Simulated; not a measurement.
Values are calculated unless marked as measured or tabulated.
Exchange energies: the exact (Fock) value of the Kohn-Sham orbitals and density-functional approximations, as 100 (|E| - |E exact|)/|E exact|, negative where the magnitude is too small. Species: Mg+ [Ne] 3s1; Bh [Rn] 5f14 6d5 7s2; Bk24+ [Xe] 4f14 5d5. Level of theory: non-relativistic Kohn-Sham, PBE, spin-polarised, spherical densities, point nucleus (a radial shooting solver on a logarithmic mesh with Libxc functionals). Every spin shell is full or empty, so the densities are truly spherical. Functionals are evaluated on that one density, not self-consistently.

| functional | Mg+ | Bh | Bk24+ |
|---|---|---|---|
| exact (hartree) | -15.8192 | -553.071 | -448.162 |
| LDA | -8.57 | -3.33 | -3.69 |
| B88 | +0.13 | +0.05 | 0.00 |
| PBE | -0.44 | -0.33 | -0.40 |
| RPBE | +0.25 | -0.24 | -0.28 |
| OPTX | +0.06 | +2.23 | +2.02 |
| WC | -1.65 | -0.55 | -0.67 |
| EV93 | +1.84 | -0.58 | -0.55 |
| TPSS | +0.43 | -0.50 | -0.52 |
| MS2 | +0.33 | -0.69 | -0.73 |
| Tao-Mo | +0.15 | -0.83 | -0.89 |
| MVS | -0.08 | +0.02 | +0.01 |

Timing: 3 timed runs behind this took 0.18 to 0.52 s of wall time each, on one thread (processor not recorded).
